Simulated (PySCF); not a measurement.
Choosing a molecule for a target property.

All species are isolated and taken at one optimised geometry, non-relativistic unless stated. Electronic properties by PySCF.

Dipoles, sizes and rotational constants follow the conformer. The torsions of the flexible species, by atom-mapped SMILES:
- `[CH3:1][CH2:2][NH:3][C:4](=[S:5])[C:6]#[C:7][CH:8]1[CH2:9][CH2:10]1`: C1–C2–N3–C4 -82°, C2–N3–C4–S5 174°
- `[F:1][CH2:2][CH2:3]/[C:4](=[CH:5]\[O:6][SiH3:7])[C:8]([F:9])([F:10])[F:11]`: F1–C2–C3–C4 68°, C2–C3–C4–C5 83°, C4–C5–O6–Si7 172°, C3–C4–C8–F9 -26°
- `[CH3:1][CH2:2][C:3]([F:4])([CH2:5][CH3:6])[C:7](=[O:8])[F:9]`: C1–C2–C3–F4 -59°, C2–C3–C5–C6 179°, C2–C3–C7–O8 61°
- `[NH2:1][C:2](=[O:3])[Si@@H:4]1[CH2:5][C@@H:6]([CH:7]2[CH2:8][CH2:9]2)[O:10]1`: N1–C2–Si4–C5 77°, C5–C6–C7–C8 75°, H–N1–C2–O3 -173°, H–N1–C2–O3 -4°
- `[CH2:1]=[CH:2][CH2:3][O:4][C:5]([CH3:6])=[O:7]`: C1–C2–C3–O4 129°, C2–C3–O4–C5 -85°, C3–O4–C5–C6 180°
- `[CH3:1][O:2][Si@H:3]([OH:4])[n:5]1[cH:6][cH:7][cH:8][c:9]1[CH3:10]`: C1–O2–Si3–O4 -55°, O2–Si3–N5–C6 123°, H–O4–Si3–O2 -171°
- `[CH:1]#[C:2][CH2:3]/[CH:4]=[CH:5]/[C:6](=[CH2:7])[CH3:8]`: C2–C3–C4–C5 -123°, C4–C5–C6–C7 180°
- `[CH3:1][CH2:2][O:3][Si@@H:4]([OH:5])[n:6]1[cH:7][cH:8][cH:9][cH:10]1`: C1–C2–O3–Si4 -172°, C2–O3–Si4–O5 52°, O3–Si4–N6–C7 16°, H–O5–Si4–O3 163°

(1) Wanted: dipole moment below 2.5 D (PBE0/pcSseg-1) and HOMO–LUMO gap above 7.3 eV (PBE0/pcSseg-1), at GFN2-xTB geometries. Which candidate meets both?
A. `CO[Si@H](O)n1cccc1C`
B. `FCC/C(=C\O[SiH3])C(F)(F)F`
C. `C=CCOC(C)=O`
D. `C(=O)(N)[Si@H]1O[C@H](C2CC2)C1`
E. `C#CC/C=C/C(=C)C`
F. `CCNC(=S)C#CC1CC1`
G. `CCC(F)(CC)C(=O)F`

(2) Wanted: HOMO energy between -7 eV and -6 eV (PBE0/pcSseg-1) and smallest rotational constant below 0.7 GHz (GFN2-xTB), at GFN2-xTB geometries. Which candidate meets both?
A. `n1([Si@@H](OCC)O)cccc1`
B. `C=CCOC(C)=O`
C. `CCNC(=S)C#CC1CC1`
D. `C#CC/C=C/C(=C)C`
E. `FC(C(F)(CC)CC)=O`

## Answers

(1) C. Computed values:
```
                       species  dipole moment  HOMO–LUMO gap
               C#CC/C=C/C(=C)C         0.57 D        5.91 eV
                   C=CCOC(C)=O         1.70 D        7.75 eV
           CO[Si@H](O)n1cccc1C         2.36 D        6.53 eV
              CCC(F)(CC)C(=O)F         2.69 D        8.28 eV
C(=O)(N)[Si@H]1O[C@H](C2CC2)C1         3.21 D        6.27 eV
     FCC/C(=C\O[SiH3])C(F)(F)F         4.99 D        6.85 eV
              CCNC(=S)C#CC1CC1         5.63 D        4.36 eV
```

(2) A. Computed values:
| species | HOMO energy | smallest rotational constant |
| --- | --- | --- |
| FC(C(F)(CC)CC)=O | -8.96 eV | 1.203 GHz |
| C=CCOC(C)=O | -7.70 eV | 1.416 GHz |
| C#CC/C=C/C(=C)C | -6.66 eV | 0.794 GHz |
| n1([Si@@H](OCC)O)cccc1 | -6.11 eV | 0.551 GHz |
| CCNC(=S)C#CC1CC1 | -5.87 eV | 0.483 GHz |

Run times: 8 timed runs behind this (PBE0/pcSseg-1 NMR shielding; inputs of 15 to 21 atoms) took 17 s to 1.9 min of wall time each (median 65 s), on one thread of various Arm Neoverse and Intel Xeon processors (where recorded). Some hosts were shared with other jobs.
